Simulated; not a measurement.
`C=C[Se][GeH3]` + `O[SiH2][SiH2]CCl` → `C=C[Se][SiH2]O` + `ClC[SiH2][GeH3]`  (redistribution)

Gas-phase electronic energies from the program, PBE0-D4/def2-TZVP geometries. CCSD(T)/CBS adds triple-zeta CCSD(T) − MP2 to the extrapolated MP2 energy (def2 sets, frozen cores). Functionals use def2-TZVPP. For Ge, Se outer-core shells are correlated without core-valence functions, which leaves a few kJ/mol of doubt a bond. Scalar relativity is left out up to krypton. One conformer a species, not always the lowest.

```tsv
level	ΔE (kcal/mol)
ωB97X-V	-9.4
MP2/def2-QZVPP	-11.1
```

Problem. What does CCSD(T)/CBS give? (Estimate.)

Solution. Computed: -10.5 kcal/mol. The listed levels differ from it by 1.1, -0.6 kcal/mol.

Largest T1 diagnostic among the species: 0.011.

In def2-TZVPP, CCSD(T) changes the Hartree–Fock value by −2.7 kcal/mol (the triples alone add −0.3 kcal/mol) and MP2 changes it by −3.6 kcal/mol. The D4 term adds −1.0 kcal/mol with B3LYP and −0.5 kcal/mol with PBE0; it sums over pairs of atoms, weighted by their polarisabilities, and B3LYP, whose exchange is more repulsive, gets the larger term.

B3LYP here is the variant with VWN-RPA as its local correlation; programs differ in this.

CCSD(T)/CBS has its own doubt, a few kJ/mol and more with outer-core shells, so smaller differences from it don't rank the levels.

Wall times of runs on species here (10 to 12 atoms): PBE0-D4/def2-TZVPP single point (4 runs), 3.3 to 4.6 s each; MP2/def2-QZVPP single point (4 runs), 25 to 32 s each; PBE0-D4/def2-TZVP relaxation (4 runs), 28 to 56 s each; CCSD(T)/def2-TZVPP single point (4 runs), 3.8 to 4.5 min each. They ran on 4 threads of Arm Neoverse V1 or Arm Neoverse V2 (where recorded). Some hosts were shared, so the times are rough. The program was a development build.
